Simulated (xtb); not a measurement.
Relaxation of [isotetrasilane]+ (intended: bonds 10 H–Si, 3 Si–Si; flat 2D drawing taken as the geometry). Method: GFN2-xTB in xtb.

```bash
xtb start.xyz --gfn 2 --chrg 1 --uhf 1 --ohess vtight --cycles 600 --iterations 500
```

```xyz
14

Si    -0.912224    -1.412022     1.750331
Si    -0.649178     0.204551     0.096620
Si    -0.386133     1.821125    -1.557090
Si     1.548717    -0.487855    -0.230631
H     -1.077770    -2.429317     2.791001
H     -2.296112    -0.976001     1.956332
H      0.440380    -1.968491     1.672782
H     -2.050418     0.645971     0.305269
H     -0.220587     2.838420    -2.597761
H     -1.770016     2.257073    -1.351021
H      1.006884     1.512622    -1.888330
H      2.931835    -0.923591    -0.436558
H      1.881602     0.468728    -1.288622
H      1.552931    -1.551270     0.777772
```

Output:

```
   -------------------------------------------------
          |                Calculation Setup                |
           -------------------------------------------------

          program call               : xtb start.xyz --gfn 2 --chrg 1 --uhf 1 --ohess vtight --cycles 600 --iterations 500
          coordinate file            : start.xyz


           -------------------------------------------------
          |                 G F N 2 - x T B                 |
           -------------------------------------------------

        Reference                      10.1021/acs.jctc.8b01176
      * Hamiltonian:
        H0-scaling (s, p, d)           1.850000    2.230000    2.230000
        zeta-weighting                 0.500000
      * Dispersion:
        s8                             2.700000
        a1                             0.520000
        a2                             5.000000
        s9                             5.000000
      * Repulsion:
        kExp                           1.500000    1.000000
        rExp                           1.000000
      * Coulomb:
        alpha                          2.000000
        third order                    shell-resolved
        anisotropic                    true
        a3                             3.000000
        a5                             4.000000
        cn-shift                       1.200000
        cn-exp                         4.000000
        max-rad                        5.000000


          ...................................................
          :                      SETUP                      :
          :.................................................:
          :  # basis functions                  50          :
          :  # atomic orbitals                  46          :
          :  # shells                           22          :
          :  # electrons                        25          :
          :  max. iterations                   500          :
          :  Hamiltonian                  GFN2-xTB          :
          :  restarted?                      false          :
          :  GBSA solvation                  false          :
          :  PC potential                    false          :
          :  electronic temp.          300.0000000     K    :
          :  accuracy                    1.0000000          :
          :  -> integral cutoff          0.2500000E+02      :
          :  -> integral neglect         0.1000000E-07      :
          :  -> SCF convergence          0.1000000E-05 Eh   :
          :  -> wf. convergence          0.1000000E-03 e    :
          :  Broyden damping             0.4000000          :
          :  net charge                          1          :
          :  unpaired electrons                  1          :
          ...................................................

 iter      E             dE          RMSdq      gap      omega  full diag
   1    -11.2828998 -0.112829E+02  0.144E+01    0.79       0.0  T
   2    -11.4291100 -0.146210E+00  0.109E+01    0.91       1.0  T
   3    -11.2042378  0.224872E+00  0.440E+00    0.65       1.0  T
   4    -10.9276949  0.276543E+00  0.615E+00    0.93       1.0  T
   5    -11.4165872 -0.488892E+00  0.340E+00    0.99       1.0  T
   6    -11.4342806 -0.176934E-01  0.197E+00    0.88       1.0  T
   7    -11.4394490 -0.516845E-02  0.185E+00    0.97       1.0  T
   8    -11.4519241 -0.124751E-01  0.146E+00    0.89       1.0  T
   9    -11.4597532 -0.782907E-02  0.725E-01    0.88       1.0  T
  10    -11.4608872 -0.113397E-02  0.335E-01    0.89       1.0  T
  11    -11.4612495 -0.362289E-03  0.223E-01    0.89       1.0  T
  12    -11.4613510 -0.101564E-03  0.151E-01    0.88       1.0  T
  13    -11.4614520 -0.101015E-03  0.467E-02    0.87       1.0  T
  14    -11.4614531 -0.104232E-05  0.251E-02    0.87       1.1  T
  15    -11.4614561 -0.299625E-05  0.144E-02    0.87       1.9  T
  16    -11.4614562 -0.136692E-06  0.562E-03    0.87       4.8  T
  17    -11.4614564 -0.146030E-06  0.369E-03    0.87       7.2  T
  18    -11.4614564 -0.268880E-07  0.242E-03    0.87      11.0  T
  19    -11.4614564 -0.191216E-07  0.110E-03    0.87      24.3  T
  20    -11.4614564 -0.239937E-08  0.112E-04    0.87     239.6  T
  21    -11.4614564 -0.186606E-10  0.991E-05    0.87     269.7  T

   *** convergence criteria satisfied after 21 iterations ***

         #    Occupation            Energy/Eh            Energy/eV
      -------------------------------------------------------------
         1        2.0000           -0.9525504             -25.9202
       ...           ...                  ...                  ...
         7        2.0000           -0.5655253             -15.3887
         8        2.0000           -0.5568935             -15.1538
         9        2.0000           -0.5388197             -14.6620
        10        2.0000           -0.5329925             -14.5035
        11        2.0000           -0.5176106             -14.0849
[...]
rotational constants/cm⁻¹ :        0.5405917E-01   0.1082730E-01   0.9079393E-02

 * 12 selected distances

     #   Z          #   Z                                           value/Å
     1  14 Si       2  14 Si                                      2.3320756 (max)
     2  14 Si       3  14 Si                                      2.3320363
     1  14 Si       5   1 H                                       1.4656817
     1  14 Si       6   1 H                                       1.4639827
     1  14 Si       7   1 H                                       1.4692673
     2  14 Si       8   1 H                                       1.4721303
     3  14 Si       9   1 H                                       1.4656953
     3  14 Si      10   1 H                                       1.4639842
     3  14 Si      11   1 H                                       1.4693012
     4  14 Si      12   1 H                                       1.4451671 (min)
     4  14 Si      13   1 H                                       1.4494239
     4  14 Si      14   1 H                                       1.4494072

 * 2 distinct bonds (by element types)

   Z      Z             #   av. dist./Å        max./Å        min./Å
   1 H   14 Si         10     1.4614041     1.4721303     1.4451671
  14 Si  14 Si          2     2.3320560     2.3320756     2.3320363

           -------------------------------------------------
          |               Frequency Printout                |
           -------------------------------------------------
 projected vibrational frequencies (cm⁻¹)
eigval :       -0.00    -0.00     0.00     0.00     0.00     0.00
eigval :       -5.54    -3.57     7.57     9.54    17.13    22.39
eigval :       23.08    27.68    81.83   241.46   349.00   381.56
eigval :      387.72   404.11   414.58   464.53   495.38   558.54
eigval :      712.69   728.52   731.57   757.84   773.59   778.96
eigval :      780.10   788.76  2170.63  2208.38  2220.11  2240.40
eigval :     2240.80  2255.66  2256.72  2406.93  2426.77  2461.71
 reduced masses (amu)
   1: 25.27   2: 25.09   3: 25.54   4: 25.54   5: 24.76   6: 25.66   7:  1.28   8: 23.94
   9: 25.09  10:  8.64  11:  1.09  12:  1.18  13: 13.08  14:  1.05  15: 23.17  16:  5.13
  17: 24.57  18:  3.63  19:  3.00  20:  3.14  21:  4.97  22:  6.35  23: 23.06  24:  6.49
  25:  2.34  26:  2.32  27:  2.63  28:  2.80  29:  1.92  30:  1.89  31:  2.02  32:  1.98
  33:  1.89  34:  1.84  35:  1.73  36:  1.83  37:  1.89  38:  2.01  39:  1.80  40:  1.14
  41:  2.30  42:  2.20
 IR intensities (km·mol⁻¹)
   1:  5.87   2:  6.64   3:  4.93   4:  3.86   5:  2.08   6:  6.37   7:  0.06   8:  0.14
   9:  0.85  10:  2.14  11:  1.05  12:  0.50  13:  0.61  14:  8.94  15:  0.44  16: 12.65
  17: 79.80  18:  1.03  19:  3.16  20: 20.90  21: 75.91  22: 22.77  23:104.84  24:453.76
  25: 94.08  26:159.11  27:******  28: 86.27  29:  1.91  30:  6.61  31:269.09  32:102.78
  33:129.59  34: 15.17  35:347.75  36:265.82  37: 60.03  38:320.16  39:115.25  40:438.90
  41:259.80  42: 49.79
 Raman intensities (Ä⁴*amu⁻¹)
   1:  0.00   2:  0.00   3:  0.00   4:  0.00   5:  0.00   6:  0.00   7:  0.00   8:  0.00
   9:  0.00  10:  0.00  11:  0.00  12:  0.00  13:  0.00  14:  0.00  15:  0.00  16:  0.00
  17:  0.00  18:  0.00  19:  0.00  20:  0.00  21:  0.00  22:  0.00  23:  0.00  24:  0.00
Molecule has the following symmetry elements: (sigma)
It seems to be the Cs point group
  25:  0.00  26:  0.00  27:  0.00  28:  0.00  29:  0.00  30:  0.00  31:  0.00  32:  0.00
  33:  0.00  34:  0.00  35:  0.00  36:  0.00  37:  0.00  38:  0.00  39:  0.00  40:  0.00
  41:  0.00  42:  0.00
 output can be read by thermo (or use thermo option).
 writing <g98.out> molden fake output.
 recommended (thermochemical) frequency scaling factor: 1.0
           -------------------------------------------------
          |             Thermodynamic Functions             |
           -------------------------------------------------

cs  symmetry found (for desy threshold:  0.10E+00) used in thermo
 inverting freq            1   5.5390226163360428
 inverting freq            2   3.5656777114308280

          ...................................................
          :                      SETUP                      :
          :.................................................:
          :  # frequencies                          36      :
          :  # imaginary freq.                       0      :
          :  linear?                             false      :
          :  only rotor calc.                    false      :
          :  symmetry                               cs      :
          :  rotational number                       1      :
          :  scaling factor                  1.0000000      :
          :  rotor cutoff                   50.0000000 cm⁻¹ :
          :  imag. cutoff                  -20.0000000 cm⁻¹ :
          :.................................................:

    mode    ω/cm⁻¹     T·S(HO)/kcal·mol⁻¹    T·S(FR)/kcal·mol⁻¹   T·S(vib)
   ------------------------------------------------------------------------
       1      5.54    -2.73847 (  0.02%)    -1.70762 ( 99.98%)    -1.70777
       2      3.57    -2.99943 (  0.00%)    -1.83770 (100.00%)    -1.83773
       3      7.57    -2.55334 (  0.05%)    -1.61524 ( 99.95%)    -1.61573
       4      9.54    -2.41659 (  0.13%)    -1.54697 ( 99.87%)    -1.54812
       5     17.13    -2.06973 (  1.36%)    -1.37366 ( 98.64%)    -1.38312
       6     22.39    -1.91110 (  3.87%)    -1.29434 ( 96.13%)    -1.31819
       7     23.08    -1.89317 (  4.34%)    -1.28538 ( 95.66%)    -1.31178
       8     27.68    -1.78557 (  8.59%)    -1.23154 ( 91.41%)    -1.27913
       9     81.83    -1.14680 ( 87.77%)    -0.91055 ( 12.23%)    -1.11791
      10    241.46    -0.53431 ( 99.82%)    -0.59005 (  0.18%)    -0.53441
   ------------------------------------------------------------------------

   temp. (K)  partition function   enthalpy   heat capacity  entropy
                                   cal/mol     cal/K/mol   cal/K/mol   J/K/mol
 298.15  VIB  0.218E+12             7264.977     28.792     54.799
         ROT  0.229E+07              888.752      2.981     32.086
         INT  0.499E+18             8153.730     31.773     86.885
         TR   0.131E+28             1481.254      4.968     40.303
         TOT                        9634.9836    36.7412   127.1872   532.1514

       T/K    H(0)-H(T)+PV         H(T)/Eh          T*S/Eh         G(T)/Eh
   ------------------------------------------------------------------------
    298.15    0.153543E-01    0.901588E-01    0.604308E-01    0.297280E-01
   ------------------------------------------------------------------------

         :::::::::::::::::::::::::::::::::::::::::::::::::::::
         ::                  THERMODYNAMIC                  ::
         :::::::::::::::::::::::::::::::::::::::::::::::::::::
         :: total free energy         -11.504078878707 Eh   ::
         ::.................................................::
         :: total energy              -11.533806901980 Eh   ::
         :: zero point energy           0.074804464985 Eh   ::
         :: G(RRHO) w/o ZPVE           -0.045076441711 Eh   ::
         :: G(RRHO) contrib.            0.029728023273 Eh   ::
         :::::::::::::::::::::::::::::::::::::::::::::::::::::
imag cut-off (cm-1) :    5.00
 found            1  significant imaginary frequency
 writing imag mode distorted coords to xtbhess.xyz
 for further optimization.

optimized geometry written to: xtbopt.xyz


           -------------------------------------------------
          | TOTAL ENERGY              -11.533806901980 Eh   |
          | TOTAL ENTHALPY            -11.443648113352 Eh   |
          | TOTAL FREE ENERGY         -11.504078878707 Eh   |
          | GRADIENT NORM               0.000437070490 Eh/α |
          | HOMO-LUMO GAP               0.016855496480 eV   |
           -------------------------------------------------
```

xtb reports convergence, with a final gradient norm of 0.00044 Eh/bohr, but the cation has come apart from this flat start: only 2 of the 3 Si–Si bonds remain, and the end structure is two separated fragments, Si3H7 and SiH3. The energy, frequencies and thermochemistry above are therefore not those of intact [isotetrasilane]+.
